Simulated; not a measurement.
Reaction (ligand exchange at a B–N bond): `BN(B)C` + `C1N[SiH2]1` → `BN1C[SiH2]1` + `BNC`

Gas-phase electronic energies from the program, PBE0-D4/def2-TZVP geometries. CCSD(T)/CBS is the MP2 limit (def2-TZVPP, def2-QZVPP) plus CCSD(T) − MP2 in def2-TZVPP, frozen cores. This one scheme is used for every species. DFT in def2-TZVPP.

```csv
level,ΔE (kJ/mol)
BLYP-D4,-56.5
HF/def2-QZVPP,-45.1
SCS-MP2/def2-QZVPP,-45.2
HF/CBS(def2),-45.1
```

(1) What does CCSD(T)/CBS give? (Best estimate.)

Largest T1 diagnostic among the species: 0.014.

Results:

(1) The calculation gave: -45.3 kJ/mol. The listed levels differ from it by -11.2, 0.2, 0.1, 0.2 kJ/mol.

Leaving LDA and LC-ωPBE aside and taking each functional with its dispersion term where it has one, the values, not all of them listed here, spread over 8.5 kJ/mol, from BLYP-D4 to ωB97X-V. LDA lies −3.4 kJ/mol from PBE without D4. From PBE to PBE0 (25 % exact exchange), in def2-TZVPP and without D4, ΔE moves by +3.7 kJ/mol. At CCSD(T), def2-SVP lies −13.8 kJ/mol from the extrapolated value and def2-TZVPP −1.4 kJ/mol.

CCSD(T)/CBS has its own doubt, a few kJ/mol and more with outer-core shells, so smaller differences from it don't rank the levels.

Wall-clock times of runs on species here (8 to 11 atoms): CCSD(T)/def2-SVP single point (4 runs), 0.6 to 3 s each; PBE0-D4/def2-TZVP vibrational analysis (4 runs), 28 s to 1.9 min each. They ran on 2 to 4 threads of various AMD EPYC and Arm Neoverse processors. The hosts were shared, so the times are rough. The program was a development build.
